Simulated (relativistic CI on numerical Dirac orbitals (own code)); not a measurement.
# Forbidden transitions in Mt103+

Computed by Dirac-Coulomb-Breit CI, orbitals from a KLI potential per configuration, model QED (radiative potential, 1s self-energy scaled to tabulated hydrogen-like ionisation energies), unscaled Slater integrals (own radial code, finite nucleus).

Configuration list (outside the closed core 1s2): 2s2 2p2, 2s 2p3, 2p4, 2s2 2p 3s, 2s2 2p 3p, 2s2 2p 3d, 2p3 3s, 2p3 3p, 2s 2p2 3s, 2p3 3d, 2s 2p2 3p, 2s2 2p 4s, 2s2 2p 4p, 2s 2p2 3d, 2s2 3s2, 2s2 2p 4d, 2s2 2p 4f, 2s2 3s 3p, 2s2 3s 3d, 2s2 2p 5s, 2s2 3p2, 2s2 2p 5p, 2s2 2p 5d, 2s2 2p 5f, 2s2 2p 5g, 2s2 3p 3d, 2s2 3d2, 2s 2p 3s2, 2s 2p2 4s, 2s 2p2 4p, 2s 2p 3s 3p, 2s 2p2 4d, 2s 2p2 4f, 2s 2p 3s 3d, 2s 2p 3p2, 2s 2p 3p 3d. Levels of other configurations are missing.

```
λ vac (nm)             Lower                  Upper  Type   A (s⁻¹)  E lower (10³ cm⁻¹)  E upper (10³ cm⁻¹)
   0.02916  2s2 2p2 3P_0 [1]   2s2 2p 5f 3F_2 [168]    E2  4.59e+13                   0              342984
   0.03147  2s2 2p2 3P_0 [1]    2s 2p2 4d 3D_2 [85]    E2  3.38e+13                   0              317739
   0.03168  2s2 2p2 3P_0 [1]    2s2 2p 4f 3F_2 [77]    E2  6.05e+13                   0              315694
   0.03764  2s2 2p2 3P_1 [2]   2s2 2p 5f 3D_3 [171]    E2  3.47e+13               77759              343467
   0.03765  2s2 2p2 1D_2 [3]   2s2 2p 5f 3G_4 [169]    E2  4.08e+13               77842              343465
   0.03805  2s2 2p2 3P_1 [2]   2s 2p2 3d 3D_3 [156]    E2  1.12e+14               77759              340583
   0.03806  2s2 2p2 1D_2 [3]   2s 2p2 3d 3F_4 [155]    E2  1.23e+14               77842              340556
   0.03816  2s2 2p2 1D_2 [3]   2s 2p2 3d 1P_1 [149]    E2  1.87e+14               77842              339883
   0.03817  2s2 2p2 1D_2 [3]      2p3 3p 3P_0 [148]    E2  1.30e+14               77842              339812
   0.03819  2s2 2p2 1D_2 [3]   2s 2p2 3d 3P_2 [147]    E2  1.10e+14               77842              339723
   0.03820  2s2 2p2 3P_1 [2]   2s 2p2 3d 3D_1 [144]    E2  1.76e+14               77759              339535
   0.03824  2s2 2p2 3P_0 [1]    2s 2p2 3d 3D_2 [39]    E2  2.12e+14                   0              261513
   0.03874  2s2 2p2 3P_1 [2]   2s 2p2 3d 3D_1 [125]    E2  1.05e+14               77759              335879
   0.03875  2s 2p3 3P°_2 [4]     2p3 3d 3P°_0 [154]    E2  1.71e+14               82301              340380
   0.03876  2s2 2p2 3P_1 [2]   2s 2p2 3d 3F_2 [123]    E2  5.13e+13               77759              335750
   0.03877  2s 2p3 3P°_2 [4]     2p3 3d 3D°_1 [153]    E2  1.55e+14               82301              340245
   0.03877  2s2 2p2 1D_2 [3]   2s 2p2 3d 3G_3 [124]    E2  4.86e+13               77842              335752
   0.03878  2s 2p3 3P°_2 [4]     2p3 3d 3F°_3 [152]    E2  7.29e+13               82301              340162
   0.03879  2s 2p3 3P°_2 [4]     2p3 3d 3D°_2 [150]    E2  1.17e+14               82301              340083
   0.03895  2s2 2p2 1D_2 [3]   2s 2p2 3d 3G_4 [113]    E2  1.26e+14               77842              334585
   0.03897  2s2 2p2 3P_1 [2]   2s 2p2 3d 5F_3 [110]    E2  8.84e+13               77759              334354
   0.03898  2s 2p3 1P°_1 [5]     2p3 3d 3F°_3 [152]    E2  9.69e+13               83588              340162
   0.03898  2s2 2p2 3P_0 [1]    2s 2p2 3d 3D_2 [35]    E2  1.28e+14                   0              256523
   0.03899  2s 2p3 1P°_1 [5]     2p3 3d 3D°_2 [150]    E2  5.38e+13               83588              340083
   0.03979  2s2 2p2 3P_0 [1]    2s2 2p 3p 3D_2 [28]    E2  1.60e+13                   0              251346
   0.03981  2s 2p3 3P°_2 [4]  2s 2p2 3p 3F°_4 [103]    E2  1.53e+13               82301              333490
   0.04186  2s2 2p2 3P_1 [2]    2s2 2p 4f 3D_3 [81]    E2  5.98e+13               77759              316628
   0.04188  2s2 2p2 1D_2 [3]    2s2 2p 4f 3G_4 [80]    E2  6.96e+13               77842              316624
   0.04192  2s 2p3 3P°_2 [4]   2s 2p2 4f 3F°_4 [90]    E2  6.99e+13               82301              320861
   0.04214  2s 2p3 1P°_1 [5]   2s 2p2 4f 3F°_3 [91]    E2  5.75e+13               83588              320882
```

Terms are leading LS components. Brackets give the number of a level in order of energy, since labels repeat. The list gives strong lines, with weight on those to low levels, among the lowest 206 of 791 levels, so that lines to higher ones, which can be the strongest, are missing. Levels whose partners in the same complex of configurations lie outside the list can be far off, and so can their lines. Rates are taken at the computed energies, electric ones in the length gauge.

At this charge energies of transitions that change n are usually good to better than 1 %, and those within a shell (Δn = 0) to a few per cent.

LS names give the leading component of a level, which can be under half, so a name can repeat, a term be missing and a line seem to break the LS rules.

Time and hardware: the run behind this took 3.9 s of wall time on one thread (processor not recorded).
